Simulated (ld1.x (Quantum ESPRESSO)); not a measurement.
# U: RRKJ pseudisation with PBE, scalar-relativistic reference atom.

ld1.x (Quantum ESPRESSO) 7.5 input, shortened:

```
&input
   title='U', zed=92., rel=1, dft='PBE', iswitch=3,
   config='[Rn] 5f3 6d1 7s1.5 7p0'
 /
 &inputp
   pseudotype=2, tm=.false., rho0=0.02, lloc=2,
   nlcc=.true., rcore=1.10
 /
4
6S  1  0   2.00   0.00  1.75  1.75  0.0
6P  2  1   6.00   0.00  2.45  2.45  0.0
5F  4  3   3.00   0.00  1.50  1.50  0.0
6D  3  2   1.00   0.00  2.55  2.55  0.0
 &test
   configts(1)='5f3 6s2 6p6 6d1 7s1.5 7p0'
 /
```

Occupied shells without a wave of their own: 7s. They enter only through the test configuration that unscreens the potential, and ld1.x also counts them in the model core charge.

All-electron outer shells of the reference configuration (PBE, scalar-relativistic, ld1.x):

```
shell  level (eV)  outermost node (bohr)  outermost maximum (bohr)
   5p     -210.11                   0.41                      0.71
   5d     -101.87                   0.43                      0.80
   6s      -50.76                   0.78                      1.35
   6p      -26.14                   0.89                      1.61
   7s       -6.68                   1.75                      3.42
   5f       -6.23                   0.44                      1.05
   6d       -4.99                   1.07                      2.38
   7p       -3.15                   2.20                      4.67
```

What the tests gave:

* Cutoffs needed: 80 Ry and 100 Ry (the cutoffs (Ry, on a coarse ladder) from which the occupation-weighted sum of valence levels, in a spherical-Bessel basis at the reference potential, stays within 10 and 1 mRy of its value at 400 Ry)
* Ghost test: no extra level below or beside the all-electron valence levels (s, p, f, d tested) (spherical-Bessel basis up to 400 Ry, 20 bohr box)
* Largest excitation error: -1115 meV (all-electron minus pseudo) for 5f3 6s2 6p6 6d1 7s0 7p0, out of 7 test configurations

The potential misses its own reference levels by up to 0.4 eV. ld1.x takes every shell without a wave as core, so the model core holds the 7s electrons as well and exchange and correlation see them twice. This cancels in the reference configuration, but the file is broken for other ones, and its errors say nothing about a proper core correction.

Generation and tests took about 2.6 s on one core of a shared server CPU.
